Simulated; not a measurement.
Input (PBE/def2-TZVP):

Input:
```yaml
crystal:
  periodic: [false, false, false]
  atoms:
    - {symbol: Zr, position_ang: [-0.18544821, 0.12855980, -0.19408017]}
    - {symbol: O, position_ang: [1.56263140, -0.09477859, -0.41481558]}
    - {symbol: O, position_ang: [-0.63539036, -0.54802043, 1.38521642]}
basis:
  gaussian:
    orbitals: def2-TZVP
hamiltonian:
  xc: {name: PBE}
relax: {f_tol: 0.003, max_steps: 100}
```

End of the output:

```
these checks for a lower state are left out or cut short: starts, cluster_reference, orbital_swaps, neighbouring_geometries, increment
integrals: 0.03 GiB planned
623 factors; their error is unknown
mean field: 0.23 GiB planned
mean field -5374.06193658 eV, -197.4931334994 hartree, gradient 1.9e-5 eV, S^2 0.000000; 0 other end points of the search recorded, 0 dependent functions left out
the calculation of the forces begins
reference -5374.06199945 eV, -197.4931358098 hartree; 14, 14 occupied and 88, 88 virtual orbitals, 623 factors
relax step   2: F+E_penalty+E_count = -5374.06193658 eV  Δ(F+E_penalty+E_count) = -3.558e-3 eV  max|allowed force component| = 1.216e-1 eV/Å  Δτ_max = 0.0232 Å  (28 SCF iters, accepted)
these checks for a lower state are left out or cut short: starts, cluster_reference, orbital_swaps, neighbouring_geometries, increment
integrals: 0.03 GiB planned
623 factors; their error is unknown
mean field: 0.23 GiB planned
mean field evaluation 32: about -5374.0630 eV, gradient 1.9e-5 eV
mean field -5374.06300988 eV, -197.4931729425 hartree, gradient 1.9e-5 eV, S^2 0.000000; 0 other end points of the search recorded, 0 dependent functions left out
the calculation of the forces begins
reference -5374.06307281 eV, -197.4931752549 hartree; 14, 14 occupied and 88, 88 virtual orbitals, 623 factors
relax step   3: F+E_penalty+E_count = -5374.06300988 eV  Δ(F+E_penalty+E_count) = -1.073e-3 eV  max|allowed force component| = 1.541e-2 eV/Å  Δτ_max = 0.0086 Å  (29 SCF iters, accepted)
these checks for a lower state are left out or cut short: starts, cluster_reference, orbital_swaps, neighbouring_geometries, increment
integrals: 0.03 GiB planned
623 factors; their error is unknown
mean field: 0.23 GiB planned
mean field -5374.06301552 eV, -197.4931731496 hartree, gradient 5.0e-5 eV, S^2 0.000000; 0 other end points of the search recorded, 0 dependent functions left out
the calculation of the forces begins
reference -5374.06307845 eV, -197.4931754621 hartree; 14, 14 occupied and 88, 88 virtual orbitals, 623 factors
relax step   4: F+E_penalty+E_count = -5374.06301552 eV  Δ(F+E_penalty+E_count) = -5.635e-6 eV  max|allowed force component| = 4.971e-3 eV/Å  Δτ_max = 0.0003 Å  (20 SCF iters, accepted)
these checks for a lower state are left out or cut short: starts, cluster_reference, orbital_swaps, neighbouring_geometries, increment
integrals: 0.03 GiB planned
623 factors; their error is unknown
mean field: 0.23 GiB planned
mean field -5374.06301622 eV, -197.4931731755 hartree, gradient 3.0e-5 eV, S^2 0.000000; 0 other end points of the search recorded, 0 dependent functions left out
the calculation of the forces begins
reference -5374.06307915 eV, -197.4931754880 hartree; 14, 14 occupied and 88, 88 virtual orbitals, 623 factors
relax step   5: F+E_penalty+E_count = -5374.06301622 eV  Δ(F+E_penalty+E_count) = -7.041e-7 eV  max|allowed force component| = 5.275e-6 eV/Å  Δτ_max = 0.0002 Å  (18 SCF iters, accepted)
integrals: 0.03 GiB planned
623 factors; their error is unknown
mean field: 0.23 GiB planned
mean field evaluation 64: about -5374.0630 eV, gradient 3.0e-5 eV
mean field -5374.06301622 eV, -197.4931731755 hartree, gradient 3.0e-5 eV, S^2 0.000000; 1 other end points of the search recorded, 0 dependent functions left out
the calculation of the forces begins
reference -5374.06307915 eV, -197.4931754880 hartree; 14, 14 occupied and 88, 88 virtual orbitals, 623 factors
Total energy: -5374.06307915 eV, -197.4931754880 hartree
Atom 0 at    -0.194814     0.135053    -0.203882 Å, force     0.000005    -0.000003     0.000005 eV/Å
Atom 1 at     1.560321    -0.099467    -0.404187 Å, force    -0.000002     0.000002    -0.000003 eV/Å
Atom 2 at    -0.623714    -0.549825     1.384390 Å, force    -0.000003     0.000002    -0.000002 eV/Å
Dipole moment:    -0.965798     0.669528    -1.010753 e Å
```
